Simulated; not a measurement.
Rn3+, 83 electrons, occupied as [Hg] 6p3.

All-electron calculation, Dirac Kohn-Sham, PBE, spin-unpolarised, spherical densities, finite nucleus; open shells are shared between the two j in proportion to 2j + 1; Fermi nuclear charge, rms radius 5.6915 fm. Program: a radial shooting solver on a logarithmic mesh with Libxc functionals.

Energy parts (Ry):
| part | energy |
|---|---|
| total | -47219.3725 |
| kinetic | 55935.1321 |
| electron-nucleus | -120102.8816 |
| Hartree | 17794.8581 |
| exchange-correlation | -846.4811 |

Orbitals (lengths in bohr, moments of r in powers of bohr):
orbital,occ.,eigenvalue (Ry),<r^2>,<r>,small-component weight
1s1/2,2,-7231.318,0.0003154,0.01505,1.09e-01
2s1/2,2,-1317.525,0.004698,0.06253,2.53e-02
2p1/2,2,-1268.429,0.003278,0.05103,2.55e-02
2p3/2,4,-1066.275,0.004452,0.06045,2.21e-02
3s1/2,2,-324.8233,0.03039,0.1626,8.60e-03
3p1/2,2,-302.3845,0.02747,0.1532,8.56e-03
3p3/2,4,-256.6633,0.03371,0.1703,7.57e-03
3d3/2,4,-219.9759,0.02553,0.1475,7.46e-03
3d5/2,6,-210.4024,0.02721,0.1526,7.20e-03
4s1/2,2,-79.18408,0.1436,0.3565,3.03e-03
4p1/2,2,-69.26201,0.1446,0.3563,2.93e-03
4p3/2,4,-57.76957,0.1742,0.3915,2.55e-03
4d3/2,4,-41.64891,0.1776,0.3923,2.34e-03
4d5/2,6,-39.50734,0.1875,0.4033,2.25e-03
4f5/2,6,-18.46674,0.1936,0.4043,1.90e-03
4f7/2,8,-17.94910,0.1991,0.4101,1.86e-03
5s1/2,2,-17.05036,0.6627,0.7696,8.83e-04
5p1/2,2,-13.45031,0.7398,0.8111,7.94e-04
5p3/2,4,-11.04573,0.8998,0.8946,6.70e-04
5d3/2,4,-5.86592,1.262,1.051,4.86e-04
5d5/2,6,-5.53770,1.343,1.084,4.59e-04
6s1/2,2,-3.73114,3.525,1.778,1.89e-04
6p1/2,1,-2.80071,4.528,2.011,1.47e-04
6p3/2,2,-2.44554,5.527,2.223,1.21e-04

The highest occupied level is 6p3/2 at -33.273 eV. The electron density at the nucleus is 3.76e+06 e/bohr^3.

Timing: the run behind this took 0.16 s of wall time on one thread (processor not recorded).
